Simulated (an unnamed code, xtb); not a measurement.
One start, two levels: ZnCl2 (intended: bonds Zn1–Cl2, Zn1–Cl3), all coordinates scaled by 0.88.

```xyz
3

Zn     0.0000     0.0000     0.0000
Cl    -0.7821     0.2011    -1.6993
Cl     0.7821    -0.2011     1.6993
```
Charge 0, spin multiplicity 3.

With GFN2-xTB (xtb 6.7.1) the first stationary point (saddle of order 2, 55i, 55i cm⁻¹; D∞h, probably held by the symmetry of the start) lies 126.7 kcal/mol below the start; after following one imaginary mode (a bend) down by a further 16.5 kcal/mol, the intended bonds are there, but in an acute triangle with the two Cl atoms close together; point group C2v.

Q: What does PBE0/def2-TZVP, unrestricted in the unnamed code give from the same start?

A: A different structure: the first stationary point (saddle of order 3, 212i, 72i, 69i cm⁻¹; D∞h, probably held by the symmetry of the start) lies 73.4 kcal/mol below the start; after following the 212i mode (the asymmetric stretch, which keeps the molecule linear; the two imaginary bends were not followed) down by a further 9.75 kcal/mol, it ends as separated ClZn + Cl (closest contact Zn1···Cl3 4.4 Å); point group C∞v.
Distances (Å): Zn1–Cl2 2.161; closest contact between the pieces: Zn1···Cl3 4.41. The multiplicity was held at 3; this triplet is an excited state of ZnCl2, whose ground state, the linear closed-shell singlet, was not run.
GFN2-xTB: This xTB method has no spin polarisation; the multiplicity only sets the occupations.
PBE0: Another start of this set ends 18.4 kcal/mol lower at this level (the intended bonds Zn1–Cl2, Zn1–Cl3, in an acute triangle as with GFN2-xTB; C2v).
PBE0: <S²> = 2.01.
PBE0: At the end point: Which piece holds the spin is not read from the run.
PBE0: At the end point: Distances between the pieces and their soft modes are only loosely converged. Bonds are judged by distance (1.2 times the sum of covalent radii, 1.32 for bridging hydrogen, 1.5 where pieces are held stiffly; atoms across a flat four-ring of two O, N, S or halogen bridges, and doubly bridged s-block atoms, are not joined).
